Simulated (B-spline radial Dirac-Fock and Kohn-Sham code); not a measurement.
## Core and valence levels of Th¹⁰⁺

System: thorium as Th¹⁰⁺, configuration 1s2 2s2 2p6 3s2 3p6 3d10 4s2 4p6 4d10 4f14 5s2 5p6 5d10 6s2; nuclear rms radius 5.7848 fm (A = 232).

Level of theory: Dirac-Fock (average of configuration) total-energy differences with a finite nucleus, the Breit interaction including its frequency dependence, and self-energy and vacuum-polarisation corrections; a B-spline atomic structure program. No correlation. Energies are counted from the vacuum level.

All terms are in eV, carry their sign (relaxation lowers the binding energy) and add up to the binding energy; ⟨r⟩ is the mean radius of the orbital in the initial state.

```
  subshell  −ε (Koopmans)  relaxation    Gaunt  retardation  self-energy  vacuum polarisation  binding energy  ⟨r⟩ (bohr)
    K (1s)       110568.0      -97.62  -491.64        47.26      -312.34                75.53        109789.2       0.014
   L1 (2s)        20772.4      -56.57   -58.97         4.53       -50.26                11.66         20622.8       0.058
L2 (2p1/2)        19992.9      -62.23   -99.85         9.74        -3.83                 1.24         19838.0       0.048
L3 (2p3/2)        16555.6      -56.58   -64.03        15.05        -4.53                -0.36         16445.2       0.057
   M1 (3s)         5385.0      -29.88   -11.49         0.86       -11.78                 2.71          5335.4       0.152
M2 (3p1/2)         5031.9      -31.42   -19.60         1.58        -1.18                 0.31          4981.6       0.143
M3 (3p3/2)         4236.1      -28.32   -12.10         3.01        -1.17                -0.11          4197.4       0.161
M4 (3d3/2)         3676.2      -31.92    -8.73         0.84         0.78                -0.13          3637.1       0.139
M5 (3d5/2)         3514.2      -30.88    -6.09         0.92         0.37                -0.12          3478.4       0.144
   N1 (4s)         1495.0      -11.35    -2.58         0.20        -3.09                 0.72          1478.9       0.331
N2 (4p1/2)         1335.8      -11.48    -4.50         0.35        -0.24                 0.07          1320.1       0.330
N3 (4p3/2)         1128.0       -9.90    -2.50         0.71        -0.24                -0.04          1116.1       0.365
N4 (4d3/2)          872.7      -10.10    -1.38         0.11         0.24                -0.04           861.5       0.363
N5 (4d5/2)          833.9       -9.62    -0.76         0.14         0.14                -0.04           823.8       0.374
N6 (4f5/2)          497.4      -10.29     0.13        -0.09         0.21                -0.03           487.3       0.366
N7 (4f7/2)          487.7      -10.04     0.40        -0.08         0.17                -0.03           478.1       0.372
   O1 (5s)          441.2       -2.49    -0.55         0.04        -0.73                 0.17           437.6       0.700
O2 (5p1/2)          377.7       -2.35    -0.93         0.07        -0.02                 0.01           374.5       0.731
O3 (5p3/2)          329.8       -1.85    -0.47         0.15        -0.03                -0.02           327.6       0.803
O4 (5d3/2)          233.0       -1.52    -0.16         0.01         0.07                -0.01           231.4       0.893
O5 (5d5/2)          225.7       -1.38    -0.05         0.02         0.05                -0.01           224.3       0.918
   P1 (6s)          165.3       -0.30    -0.14         0.01        -0.19                 0.05           164.7       1.421
```

For the deepest level, K (1s), the Breit terms make up -0.405 % of the binding energy, QED -0.216 % and orbital relaxation -0.089 %.

Going to the tabulated ground configuration of the next ion removes an electron from P1 (6s), computed at 164.7 eV. NIST lists 165 ± 2.4 eV as the ionisation energy of this species (theoretical), +0.27 eV from the computed value, within the stated uncertainty.
